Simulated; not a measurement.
Results of a calculation; reference values are marked as such.
Spin polarisation of the 6p5 shell in the radon ion Rn+. Start: [Hg] 6p(up 2.5, down 2.5); electrons of 6p are moved from spin down to spin up, other shells keep equal spins. Code: a radial shooting solver on a logarithmic mesh with Libxc functionals. Model: scalar-relativistic Kohn-Sham, r2SCAN, spin-polarised, spherical densities, finite nucleus; meta-GGA in the generalised Kohn-Sham scheme; Fermi nuclear charge, rms radius of each element as measured or else 0.836 A^(1/3) + 0.57 fm.

moment (Bohr magnetons)  E - E(0) (eV)  e(6p up) (eV)  e(6p down) (eV)  6s down minus up (eV)  5d down minus up (eV)  5p down minus up (eV)
0                                0.000        -16.275          -16.275                  0.000                  0.000                 0.000
0.25                            -0.014        -16.381          -16.164                  0.201                  0.029                  0.015
0.5                             -0.054        -16.484          -16.049                  0.403                  0.059                  0.030
0.75                            -0.122        -16.582          -15.929                  0.605                  0.088                  0.045
1                               -0.218        -16.677          -15.804                  0.807                  0.117                  0.061

At moment 1 the spin-polarisation energy is -0.218 eV and the 6p exchange splitting 0.873 eV, that is 0.873 eV per Bohr magneton; E = -I m^2/4 would give I = 0.870 eV.

Timing: 5 timed runs behind this took 0.26 s of wall time each, on one thread (processor not recorded).
